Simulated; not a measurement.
Program: an electronic-structure code.

Input:

```yaml
crystal:
  lattice:
    - [8.46, 0.0, 0.0]
    - [0.0, 8.46, 0.0]
    - [0.0, 0.0, 8.46]
  atoms:
    - { symbol: Na, position: [0.04184331, -7.662e-05, -0.05349853] }
    - { symbol: Na, position: [0.45772358, -7.182e-05, -0.05350493] }
    - { symbol: Na, position: [0.02612037, 0.49976841, 0.03889686] }
    - { symbol: Na, position: [-0.05425595, -3.272e-05, 0.50900872] }
    - { symbol: Na, position: [0.24986082, 0.20801197, 0.3038507] }
    - { symbol: Na, position: [0.4734994, 0.49976557, 0.03895358] }
    - { symbol: Na, position: [0.55337584, -4.533e-05, 0.50958609] }
    - { symbol: Na, position: [0.7495748, 0.22373415, 0.21133034] }
    - { symbol: Na, position: [-0.02449056, 0.49994312, 0.48067098] }
    - { symbol: Na, position: [0.24985999, 0.79176434, 0.30381693] }
    - { symbol: Na, position: [0.24991727, 0.30337446, 0.74076492] }
    - { symbol: Na, position: [0.52391411, 0.49994804, 0.48080715] }
    - { symbol: Na, position: [0.74957299, 0.77606031, 0.21138218] }
    - { symbol: Na, position: [0.74993771, 0.27412238, 0.76949342] }
    - { symbol: Na, position: [0.24993332, 0.69614657, 0.74108099] }
    - { symbol: Na, position: [0.74992806, 0.72554275, 0.76956543] }
    - { symbol: Cu, position: [0.24948494, -0.00027789, 0.62490619] }
basis:
  ecutwfc: 420.0
kpoints:
  mp_grid: { grid: [2, 2, 2] }
hamiltonian:
  xc: pbe
scf:
  occupations: { method: gaussian, width: 0.15 }
  lower_state_search: "off"
  max_iter: 5
neb:
  images: 3
  f_tol: 0.05
  max_iterations: 8
  order_check: false
  spring: 50.0
  optimiser: fire
  final_atoms:
    - { symbol: Na, position: [0.00872114, 7.075e-05, 0.05199044] }
    - { symbol: Na, position: [0.44756765, 0.00032544, -0.04015422] }
    - { symbol: Na, position: [-0.01883804, 0.50017922, 0.02270769] }
    - { symbol: Na, position: [0.00811726, 4.432e-05, 0.44687764] }
    - { symbol: Na, position: [0.26957791, 0.27276882, 0.2498994] }
    - { symbol: Na, position: [0.53746101, 0.500432, -0.02429112] }
    - { symbol: Na, position: [0.44751581, 0.00031787, 0.53954461] }
    - { symbol: Na, position: [0.71378855, 0.22594922, 0.24947682] }
    - { symbol: Na, position: [-0.01866781, 0.50017656, 0.47701924] }
    - { symbol: Na, position: [0.2697901, 0.72743875, 0.24987376] }
    - { symbol: Na, position: [0.24287591, 0.303146, 0.74985655] }
    - { symbol: Na, position: [0.53730213, 0.50042683, 0.52396292] }
    - { symbol: Na, position: [0.71366801, 0.77444243, 0.24944805] }
    - { symbol: Na, position: [0.80367789, 0.21038132, 0.74967117] }
    - { symbol: Na, position: [0.24243525, 0.69783508, 0.74985619] }
    - { symbol: Na, position: [0.80357784, 0.79015813, 0.74968519] }
    - { symbol: Cu, position: [0.12577216, 0.00062377, 0.74928235] }
```

Launched with:

```bash
$ dft run input.yaml --threads 4 --pin off --max-ram 10240MiB --backend cpu --events-out ev --progress --plain --runs-dir out
```

**Question.** Does this input run?

**Answer.** The run did not converge.

```
[...]
Error: did not converge after 5 iterations: dr2 = 4.21e-4 (threshold 1.00e-7), under the density mixer `msr1`, which `scf.mixing.algorithm: auto` chose by the deck's other keys (type `scf.mixing.algorithm: msr1` to keep it); raise `scf.max_iter`, which need not help a stalled SCF, or adjust the mixing (`scf.mixing`) or, under a smearing, its width (`scf.occupations.width`, in either direction: another width is another result); this run sums exchange and correlation on more points than the dense …
```

The PBE path search behind this (17 atoms in its input) lasted 3 s of wall time on 4 threads of Intel Xeon Platinum 8488C (Sapphire Rapids), with a peak memory of 1.5 GiB. The host was shared with other jobs. The program was a development build.
